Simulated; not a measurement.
Results of a calculation; reference values are marked as such.
Charge is removed step by step from the 6s1/2 level of the astatine ion At2+, starting from [Hg] 6p3. Code: a radial shooting solver on a logarithmic mesh with Libxc functionals. Model: Dirac Kohn-Sham, PBE, spin-unpolarised, spherical densities, finite nucleus; open shells fill j = l - 1/2 first; Fermi nuclear charge, rms radius 5.5391 fm.

removed (e),E - E(0) (eV),eigenvalue (eV),E minus straight line (eV)
0,0.000,-36.538,0.000
0.125,4.652,-37.891,-0.602
0.25,9.473,-39.253,-1.034
0.375,14.465,-40.625,-1.296
0.5,19.630,-42.006,-1.385
0.625,24.967,-43.395,-1.301
0.75,30.479,-44.794,-1.043
0.875,36.166,-46.201,-0.610
1,42.029,-47.616,0.000

Removing the whole electron costs 42.029 eV by Delta-SCF, against 36.538 eV from minus the eigenvalue at the starting occupation. Slater's transition state (half an electron removed) gives 42.006 eV. Integrating minus the eigenvalue over the occupation (Janak's theorem) gives 42.029 eV. The mean slope of the eigenvalue, de/dn, is 11.1 eV per electron.

Timing: 9 timed runs behind this took 0.18 to 0.19 s of wall time each (median 0.19 s), on one thread (processor not recorded).
